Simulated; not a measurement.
Reactions of `OC=C(Cl)[SiH2]O`.

Computed with an electronic-structure code on PBE0-D4/def2-TZVP structures; ΔE is electronic, products minus reactants. CCSD(T)/CBS adds triple-zeta CCSD(T) − MP2 to the extrapolated MP2 energy (def2 sets, frozen cores). This one scheme is used for every species. Double bonds are as drawn, so ΔE can hold a change between cis and trans. Functionals use def2-TZVPP. For Br outer-core shells are correlated without core-valence functions, which leaves a few kJ/mol of doubt a bond. Scalar relativity is left out up to krypton. Each species was taken in one conformer, which may not be the lowest.

```json
{"reaction": "`O/C=C(\\Cl)[SiH2]O` + `OPS` → `O[SiH2]PO` + `O/C=C(/S)Cl`", "r2SCAN-D4 (kJ/mol)": "88"}
{"reaction": "`O/C=C(\\Cl)[SiH2]O` + H₂ → `O/C=C/[SiH2]O` + HCl", "r2SCAN-D4 (kJ/mol)": "-59"}
{"reaction": "`O/C=C(\\Cl)[SiH2]O` + `O=CC(O)S` → `O=CC(O)[SiH2]O` + `O/C=C(/S)Cl`", "r2SCAN-D4 (kJ/mol)": "24"}
{"reaction": "`O/C=C(\\Cl)[SiH2]O` + `[SiH3]Br` → `O[SiH2][SiH2]Br` + `O/C=C\\Cl`", "r2SCAN-D4 (kJ/mol)": "22"}
{"reaction": "`O/C=C(\\Cl)[SiH2]O` + NH₃ → `N/C(Cl)=C\\O` + `O[SiH3]`", "r2SCAN-D4 (kJ/mol)": "75"}
{"reaction": "`O/C=C(\\Cl)[SiH2]O` + `N#CN` → `N#CN[SiH2]O` + `O/C=C\\Cl`", "r2SCAN-D4 (kJ/mol)": "-48"}
{"reaction": "`O/C=C(\\Cl)[SiH2]O` + H₂S → `O/C=C(/S)Cl` + `O[SiH3]`", "r2SCAN-D4 (kJ/mol)": "66"}
{"reaction": "`O/C=C(\\Cl)[SiH2]O` + `CS[SiH](O)O` → `O[SiH2]S[SiH](O)O` + `C/C(Cl)=C\\O`", "r2SCAN-D4 (kJ/mol)": "-71"}
{"reaction": "`O/C=C(\\Cl)[SiH2]O` → `O/C=C\\Cl` + `O[SiH]`", "r2SCAN-D4 (kJ/mol)": "222"}
{"reaction": "`O/C=C(\\Cl)[SiH2]O` → `CO[Si]1(Cl)CO1`", "r2SCAN-D4 (kJ/mol)": "-114"}
```

**Question.** Give the CCSD(T)/CBS values in the same order. (Estimate.)

**Answer.** The program gave: 90, -65, 28, 26, 80, -51, 69, -69, 207, -109 kJ/mol.

Largest T1 diagnostic: 0.016, for `O[SiH]`.

Wall-clock times of runs on species here (2 to 12 atoms): PBE0-D4/def2-TZVPP single point (23 runs), 0.05 to 4.8 s each on 2 to 4 threads, plus one NVIDIA H100 GPU for one of the runs; CCSD(T)/def2-TZVPP single point (23 runs), 0.1 s to 6.2 min each on 2 to 4 threads, plus one NVIDIA H100 GPU for one of the runs. They ran on various AMD EPYC, Arm Neoverse and Intel Xeon processors (where recorded). Some hosts and some GPUs were shared, and the program was a development build.
